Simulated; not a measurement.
All-electron atom: Sg XXIV in [Xe] 4f14 5d(3/2: 4, 5/2: 5) 5f(5/2: 4, 7/2: 0) 6s2 (not the ground configuration).

Calculated with a radial shooting solver on a logarithmic mesh with Libxc functionals: Dirac Kohn-Sham, PBE, spin-unpolarised, spherical densities, finite nucleus; Fermi nuclear charge, rms radius 5.97 fm (estimated from 0.836 A^(1/3) + 0.57 fm).

Energy parts (eV):
total: -1103384.89
kinetic: 1490262.77
electron-nucleus: -2929210.01
Hartree: 352013.00
exchange-correlation: -16450.65

Orbitals (lengths in bohr, moments of r in powers of bohr):
[
 {"orbital": "1s1/2", "occ.": "2", "eigenvalue (eV)": "-165691.7", "<r>": "0.01088"},
 {"orbital": "2s1/2", "occ.": "2", "eigenvalue (eV)": "-33247.77", "<r>": "0.04470"},
 {"orbital": "2p1/2", "occ.": "2", "eigenvalue (eV)": "-32316.68", "<r>": "0.03523"},
 {"orbital": "2p3/2", "occ.": "4", "eigenvalue (eV)": "-24346.32", "<r>": "0.04757"},
 {"orbital": "3s1/2", "occ.": "2", "eigenvalue (eV)": "-9184.501", "<r>": "0.1176"},
 {"orbital": "3p1/2", "occ.": "2", "eigenvalue (eV)": "-8739.327", "<r>": "0.1092"},
 {"orbital": "3p3/2", "occ.": "4", "eigenvalue (eV)": "-6835.612", "<r>": "0.1312"},
 {"orbital": "3d3/2", "occ.": "4", "eigenvalue (eV)": "-6138.288", "<r>": "0.1122"},
 {"orbital": "3d5/2", "occ.": "6", "eigenvalue (eV)": "-5791.229", "<r>": "0.1183"},
 {"orbital": "4s1/2", "occ.": "2", "eigenvalue (eV)": "-2939.267", "<r>": "0.2523"},
 {"orbital": "4p1/2", "occ.": "2", "eigenvalue (eV)": "-2726.401", "<r>": "0.2483"},
 {"orbital": "4p3/2", "occ.": "4", "eigenvalue (eV)": "-2193.342", "<r>": "0.2888"},
 {"orbital": "4d3/2", "occ.": "4", "eigenvalue (eV)": "-1860.225", "<r>": "0.2808"},
 {"orbital": "4d5/2", "occ.": "6", "eigenvalue (eV)": "-1769.032", "<r>": "0.2920"},
 {"orbital": "4f5/2", "occ.": "6", "eigenvalue (eV)": "-1331.789", "<r>": "0.2717"},
 {"orbital": "4f7/2", "occ.": "8", "eigenvalue (eV)": "-1305.433", "<r>": "0.2769"},
 {"orbital": "5s1/2", "occ.": "2", "eigenvalue (eV)": "-1117.985", "<r>": "0.4976"},
 {"orbital": "5p1/2", "occ.": "2", "eigenvalue (eV)": "-1024.784", "<r>": "0.5066"},
 {"orbital": "5p3/2", "occ.": "4", "eigenvalue (eV)": "-869.9828", "<r>": "0.5788"},
 {"orbital": "5d3/2", "occ.": "4", "eigenvalue (eV)": "-730.2213", "<r>": "0.6064"},
 {"orbital": "5d5/2", "occ.": "5", "eigenvalue (eV)": "-705.6152", "<r>": "0.6261"},
 {"orbital": "6s1/2", "occ.": "2", "eigenvalue (eV)": "-550.1975", "<r>": "0.9044"},
 {"orbital": "5f5/2", "occ.": "4", "eigenvalue (eV)": "-536.6000", "<r>": "0.6816"},
 {"orbital": "5f7/2", "occ.": "0", "eigenvalue (eV)": "-530.6294", "<r>": "0.6906"}
]

The highest occupied level is 5f5/2 at -536.60 eV. The electron density at the nucleus is 2.054e+07 e/bohr^3. Summed over all electrons, <r^2> = 13.57 bohr^2, which gives a Langevin (diamagnetic) susceptibility term of -10.7 x 10^-6 cm^3/mol. The density falls to 0.001 e/bohr^3 at r = 1.79 bohr.

The run behind this took 0.37 s on one thread (processor not recorded).
